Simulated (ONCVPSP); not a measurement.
**No ONCV: all-electron and pseudo phase curves**

ONCVPSP 4.0.1 input, shortened (lines: element, Z, core and valence counts, functional; n l f; lmax; l rc ep ncon nbas qcut; lloc lpopt rc5 dvloc0; l nproj debl; icmod fcfact rcfact), Wu-Cohen, scalar-relativistic:

```
  No 102.00   12    5  -118130      upf
    1    0    2.00
    2    0    2.00
    2    1    6.00
    3    0    2.00
    3    1    6.00
    3    2   10.00
    4    0    2.00
    4    1    6.00
    4    2   10.00
    4    3   14.00
    5    0    2.00
    5    1    6.00
    5    2   10.00
    5    3   14.00
    6    0    2.00
    6    1    6.00
    7    0    1.00
    3
    0    1.90    0.00    4    8    5.50
    1    1.55    0.00    4    7    5.00
    2    1.06    0.00    4    9   10.30
    3    1.15    0.00    3    8   13.60
    4    5    0.90    3.00
    0    3    3.10
    1    1    3.00
    2    2    0.80
    3    2    3.20
    0    0.00    0.00
```

In the d channel the program set the typed energies aside and used -5.642, 0.250 Ha.

The phase is arctan(r·R′/R) of the radial function R(r), unwrapped; energies in Ha, scanned from -7 to 5 Ha. A pole is an energy at which the radial function vanishes at the test radius. The pseudo phase is shifted by a multiple of π to meet the all-electron one at the reference energy, and phase errors are pseudo minus all-electron; the curves can meet again beyond the range given. Levels narrower than the energy grid can be missing from the lists of poles.

Problem. For each channel, where are the poles, and over which energies does the pseudopotential scatter like the atom?

Solution.

| channel | radius (bohr) | reference energy (Ha) | poles, all-electron | poles, pseudo | unbroken range about the reference energy with phases within 0.05 rad | phase error 1 Ha above the reference energy (rad) |
| --- | --- | --- | --- | --- | --- | --- |
| s | 1.93 | -0.36 | -2.27 | -2.27 | the whole range | +0.000 |
| p | 1.58 | -1.20 | 1.49 | 1.34 | below 3.0 | -0.002 |
| d | 1.08 | -5.64 | -4.04 | -4.04 | the whole range | -0.000 |
| f | 1.17 | -0.47 | 1.75 | 1.75 | the whole range | -0.000 |

Note: ghosts flagged at negative energy: s at -222.3 eV, p at -217.4 eV; no localised positive-energy state flagged. A true bound ghost makes a file unfit for plane-wave use.

Phases in the d channel:

```csv
E (Ha),all-electron,pseudo
-6.96,-0.479,-0.479
-6.32,-1.033,-1.033
-5.68,-1.302,-1.302
-5.04,-1.444,-1.444
-4.40,-1.533,-1.533
-3.76,-1.596,-1.596
-3.12,-1.646,-1.646
-2.48,-1.688,-1.688
-1.84,-1.726,-1.726
-1.20,-1.764,-1.764
-0.56,-1.802,-1.802
0.08,-1.844,-1.844
0.72,-1.892,-1.892
1.36,-1.950,-1.950
2.00,-2.022,-2.022
2.64,-2.117,-2.117
3.28,-2.250,-2.250
3.92,-2.442,-2.442
4.56,-2.724,-2.722
```

Run time: the ONCVPSP run behind this took 6.8 s on one thread (processor not recorded).
